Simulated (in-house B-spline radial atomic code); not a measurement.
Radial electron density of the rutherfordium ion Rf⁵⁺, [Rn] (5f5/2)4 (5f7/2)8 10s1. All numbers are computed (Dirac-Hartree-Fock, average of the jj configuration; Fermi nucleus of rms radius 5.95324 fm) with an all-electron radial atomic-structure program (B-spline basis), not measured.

Columns: r (bohr), 4πr²n(r) (electrons per bohr), bar.

```
0.000192    5.404 #
0.000249    7.884 ##
0.000321    11.21 ##
0.000415    15.78 ###
0.000537    21.95 #####
0.000694     30.1 ######
0.000896    40.67 #########
 0.00116    54.31 ############
  0.0015     71.1 ###############
 0.00194    91.06 ###################
  0.0025    113.1 ########################
 0.00323      136 #############################
 0.00418    156.7 #################################
  0.0054      171 ####################################
 0.00698    175.5 #####################################
 0.00902    169.3 ####################################
  0.0117    156.9 #################################
  0.0151    150.1 ################################
  0.0195    159.8 ##################################
  0.0252    185.4 ########################################
  0.0325    206.2 ############################################
   0.042      199 ##########################################
  0.0543    174.3 #####################################
  0.0702    175.7 #####################################
  0.0908    203.8 ###########################################
   0.117    194.3 #########################################
   0.152    146.1 ###############################
   0.196    144.3 ###############################
   0.253    156.3 #################################
   0.327    107.7 #######################
   0.423    62.59 #############
   0.547    58.72 #############
   0.707    49.17 ##########
   0.913    31.41 #######
    1.18     18.2 ####
    1.53    8.176 ##
    1.97    2.313 
    2.55   0.3063 
    3.29    0.076 
    4.26 0.006754 
     5.5   0.0797 
    7.11  0.01319 
    9.19   0.1401 
    11.9   0.1303 
    15.4 0.009861 
    19.8 7.884e-05 
    25.6 3.621e-08 
    33.1 5.029e-14
```

On this grid the curve has 6 maxima, near 0.00698, 0.0325, 0.0908, 0.253, 5.5, 9.19 bohr.

The 5f7/2 radial function P(r) = rR(r), positive near the nucleus, with its small component Q(r) (sign convention: Q ≈ (P' + κP/r)/2c):

```tsv
r (bohr)	P	Q
0.0151	0.001248	-0.0001128
0.0252	0.007338	-0.0006453
0.042	0.03706	-0.003135
0.0702	0.1495	-0.01204
0.117	0.4151	-0.03171
0.196	0.6283	-0.04795
0.327	0.1155	-0.02647
0.547	-0.9376	0.01481
0.913	-1.072	0.02064
1.53	-0.4434	0.006997
2.55	-0.06467	0.0008469
4.26	-0.001615	1.889e-05
```

Cost: the calculation behind this took 2 s on one thread (processor not recorded).
